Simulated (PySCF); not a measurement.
## How the electrostatic solvation energy scales with the dielectric constant

System: H₃F₂GaGe (SMILES [F][Ga]([F])[GeH3]), singlet, geometry from GFN2-xTB (such geometries of metal compounds can be far from the true shape). Level: B3LYP/6-31G in PySCF. Sums are taken with unrounded values, so a last digit can differ.

IEF-PCM at a fixed geometry gives E(solvent) - E(gas) = -10.11 kcal/mol in dimethylsulfoxide (ε = 46.826). Other solvents: acetonitrile (ε = 35.688), chloroform (ε = 4.7113), toluene (ε = 2.3741).

Estimate the other solvents by scaling with f(ε) = (ε - 1)/(2ε + 1) (Onsager, for a dipole).

f = 0.4842 for dimethylsulfoxide; each estimate is -10.11 × f(ε)/0.4842.
| solvent | f(ε) | estimate (kcal/mol) | IEF-PCM run (kcal/mol) |
|---|---|---|---|
| acetonitrile | 0.4793 | -10.00 | -10.00 |
| chloroform | 0.3561 | -7.43 | -7.37 |
| toluene | 0.2390 | -4.99 | -4.92 |
The scaling leaves out higher multipoles, the cavity's shape and the solute's polarisation. Cavity and dispersion terms are in neither column.
